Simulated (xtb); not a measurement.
ITl, charge -1, doublet, geometry from GFN2-xTB (such geometries of metal compounds can be far from the true shape) (a state made from the parent by changing its charge; the spin is typed, not shown lowest).

xtb was given this input:
```
$ xtb mol.xyz --gfn 2 --chrg -1 --uhf 1 --etemp 3000 --json

# file mol.xyz
2

Tl    -0.00000000    -0.00000000    -1.17686441
I      0.00000000     0.00000000     1.79860409
```

Question: What total energy (a free energy at this electronic temperature) does GFN2-xTB in xtb give?

Answer: -5.5865 Eh

Question: What partial charges in atom order does GFN2-xTB give?

Answer: Tl1 -0.55, I2 -0.45
